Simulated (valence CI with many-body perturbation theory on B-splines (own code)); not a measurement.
Ra16+: calculated level list

Method: relativistic CI+MBPT: four valence electrons over a frozen Dirac-Fock core [Xe] 4f14, radial functions for each j: 7 s, 7 p, 8 d, 6 f, 4 g, 1 h, with the one-electron correlation potential Σ1, the two-electron term Σ2, the three-electron term Σ3, Breit, model QED; selected CI, second order for the rest, scaled by the run's own slope (own B-spline code, finite nucleus).

No measured levels were compared; by estimate terms of the open shell hold to 2 to 4 % of their energy, and close levels can change places. Only levels of the ground parity were solved; by the run's estimate the other parity begins above the list, which can be wrong where configurations are misplaced.

Levels 1 to 31 of 31, with energies above the lowest level, (5d3/2^4) J=0. "Leading %" is the weight of the configuration and term that name the level; weights of strongly mixed levels are sums over their largest components and can fall short, so below about 35 % the name and the second component can differ from the true leading terms, or belong to a minority configuration. In the jj column 3d3/2^4 stands for four electrons in 3d with j = 3/2.

```
No.  Configuration  Term  J  E (cm⁻¹)  Leading %              Leading jj  Second component
  1            5d⁴    ³P  0       0.0         56          5d3/2^4 (96 %)       34 % 5d⁴ ⁵D
  2            5d⁴    ⁵D  1     42218         66    5d3/2^3 5d5/2 (96 %)       34 % 5d⁴ ³P
  3            5d⁴    ⁵D  2     60799         56    5d3/2^3 5d5/2 (79 %)       12 % 5d⁴ ³D
  4            5d⁴    ³F  4     62518         30    5d3/2^3 5d5/2 (96 %)       23 % 5d⁴ ³H
  5            5d⁴    ⁵D  3     67290         34    5d3/2^3 5d5/2 (84 %)       26 % 5d⁴ ³F
  6            5d⁴    ⁵D  0     99838         61  5d3/2^2 5d5/2^2 (94 %)       20 % 5d⁴ ¹S
  7            5d⁴    ⁵D  2    104050         34  5d3/2^2 5d5/2^2 (82 %)       26 % 5d⁴ ³F
  8            5d⁴    ⁵D  4    104240         41  5d3/2^2 5d5/2^2 (94 %)       40 % 5d⁴ ³H
  9            5d⁴    ⁵D  3    106670         43  5d3/2^2 5d5/2^2 (83 %)       42 % 5d⁴ ³G
 10            5d⁴    ³H  5    114440         69  5d3/2^2 5d5/2^2 (99 %)       31 % 5d⁴ ³G
 11            5d⁴    ³P  1    118350         48  5d3/2^2 5d5/2^2 (91 %)       34 % 5d⁴ ³D
 12            5d⁴    ³H  6    120100         52  5d3/2^2 5d5/2^2 (98 %)       47 % 5d⁴ ¹I
 13            5d⁴    ³F  3    126350         43  5d3/2^2 5d5/2^2 (93 %)       30 % 5d⁴ ³D
 14            5d⁴    ³G  4    126480         58  5d3/2^2 5d5/2^2 (96 %)       36 % 5d⁴ ¹G
 15            5d⁴    ³D  2    127780         35  5d3/2^2 5d5/2^2 (94 %)       30 % 5d⁴ ³F
 16            5d⁴    ³F  2    146680         44  5d3/2^2 5d5/2^2 (90 %)       30 % 5d⁴ ³P
 17            5d⁴    ³F  4    150110         58  5d3/2^2 5d5/2^2 (70 %)       20 % 5d⁴ ⁵D
 18            5d⁴    ³F  3    165130         46    5d3/2 5d5/2^3 (93 %)       21 % 5d⁴ ⁵D
 19            5d⁴    ¹G  4    166540         33    5d3/2 5d5/2^3 (68 %)       26 % 5d⁴ ³F
 20            5d⁴    ³P  2    168100         45  5d3/2^2 5d5/2^2 (83 %)       28 % 5d⁴ ¹D
 21            5d⁴    ³D  1    172590         60    5d3/2 5d5/2^3 (93 %)       25 % 5d⁴ ³P
 22            5d⁴    ³G  5    173820         69    5d3/2 5d5/2^3 (99 %)       31 % 5d⁴ ³H
 23            5d⁴    ¹I  6    176240         52    5d3/2 5d5/2^3 (98 %)       47 % 5d⁴ ³H
 24            5d⁴    ³P  0    181550         59    5d3/2 5d5/2^3 (59 %)       40 % 5d⁴ ¹S
 25            5d⁴    ³F  2    186350         53    5d3/2 5d5/2^3 (84 %)       37 % 5d⁴ ³P
 26            5d⁴    ¹F  3    189300         38    5d3/2 5d5/2^3 (96 %)       34 % 5d⁴ ³D
 27            5d⁴    ¹S  0    207280         69  5d3/2^2 5d5/2^2 (50 %)       27 % 5d⁴ ³P
 28            5d⁴    ³P  1    209320         92    5d3/2 5d5/2^3 (97 %)        6 % 5d⁴ ³D
 29            5d⁴    ³F  3    209450         67    5d3/2 5d5/2^3 (99 %)       30 % 5d⁴ ¹F
 30            5d⁴    ¹G  4    212940         73    5d3/2 5d5/2^3 (92 %)       19 % 5d⁴ ³F
 31            5d⁴    ¹D  2    216970         64    5d3/2 5d5/2^3 (70 %)       26 % 5d⁴ ³P
```

The ionisation energy to 5d³ ⁴F3/2 of the next ion comes out as 357.56 eV (NIST: 356 ± 3 eV (theoretical)). All 31 levels together are meant to be complete up to 225620 cm⁻¹.

The run behind this took 2.1 min of wall time on one thread of Arm Neoverse N1. The host was shared, so the time is rough.
